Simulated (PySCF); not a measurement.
A geometry optimisation on PtCpBr(PH3) (`[PH3]->[Pt+]1234([Br])<-[cH]5[cH]->1[cH]->2[cH-]->3[cH]->45`).

Method: PBE0-D3(BJ)/def2-SVP geometry optimisation, gas phase, def2 core potentials past Kr (PySCF 2.14.0). Start geometry: GFN2-xTB. A driver script takes a list of jobs; this job's settings line and coordinates (Å) are shown.

Input:
```
{"job": {"xc": "PBE0", "basis": "def2-SVP", "d3": "d3bj", "grid": 1, "maxiter": 30, "shake": 0.03, "kind": "geom"}, "charge": 0, "multiplicity": 1}
Pt     0.327810    -0.224190    -0.670270
C     -0.720770    -0.392360     1.313220
C     -0.325680     0.991810     1.439490
C      1.203000     1.026110     1.323290
C      1.541270    -0.363590     1.073640
C      0.432050    -1.192960     1.272590
H     -1.680550    -0.720250     1.529200
H     -0.865010     1.845900     1.675430
H      1.749570     1.887410     1.486200
H      2.580420    -0.651980     1.150510
H      0.440380    -2.292850     1.376770
Br     2.016820     0.138970    -2.312980
P     -1.374520    -0.015060    -2.297890
H     -0.958630     0.337210    -3.522950
H     -2.416900     0.740890    -2.161160
H     -1.983590    -1.148980    -2.608660
```

Output:
```
step   0  E = -3228.98093588  max force = 0.139658
step   1  E = -3229.02980360  max force = 0.018952
step   2  E = -3229.03399691  max force = 0.009216
step   3  E = -3229.03662124  max force = 0.008106
step   4  E = -3229.03707597  max force = 0.003105
step   5  E = -3229.03724466  max force = 0.002881
step   6  E = -3229.03722733  max force = 0.003869
step   7  E = -3229.03732514  max force = 0.001895
step   8  E = -3229.03737628  max force = 0.001350
step   9  E = -3229.03739353  max force = 0.001150
step  10  E = -3229.03741618  max force = 0.000919
step  11  E = -3229.03742611  max force = 0.000868
step  12  E = -3229.03742968  max force = 0.001117
step  13  E = -3229.03743635  max force = 0.000771
step  14  E = -3229.03744232  max force = 0.000320
optimisation converged
```

Energies in Eh; «max force» is the largest Cartesian gradient component in Eh/bohr.

**Question.** Give the first gradient maximum in eV/Å.

**Answer.** With 1 Eh/bohr = 51.422 eV/Å, 7.182 eV/Å.

**Question.** At which steps does the energy rise by more than 1e-5 Eh?

**Answer.** At step 6 (+0.02 mEh).

In short: final energy -3229.03744 Eh after 14 steps; dipole 4.69 D.

**Question.** Where do the atoms end?

**Answer.** 0.118 Å rms from the input after alignment:
```
atom  x, y, z in Å
Pt1    0.2384   -0.2654   -0.6576
C2    -0.7339   -0.1111    1.3431
C3    -0.1718    1.2391    1.4292
C4     1.1938    1.1281    1.3305
C5     1.5279   -0.2932    1.2147
C6     0.3459   -1.0495    1.4145
H7    -1.7868   -0.3547    1.4861
H8    -0.7537    2.1594    1.4522
H9     1.9117    1.9435    1.2526
H10    2.5395   -0.6938    1.1591
H11    0.2687   -2.1312    1.5097
Br12   1.9615   -0.2698   -2.4046
P13   -1.3010   -0.3115   -2.2522
H14   -0.8617   -0.0415   -3.5714
H15   -2.4255    0.5523   -2.1714
H16   -1.9873   -1.5348   -2.4679
```

**Question.** Estimate the wall time. Hardware: one thread, Arm Neoverse V2 (aarch64), no GPU, shared host with 96 logical CPUs at a one-minute load of 22. And the peak memory of the process?

**Answer.** About 6.0 min, with 0.92 GiB resident at the peak, the Python interpreter and its libraries included.
Labels such as C1 count atoms from 1, the log's own numbers from 0.
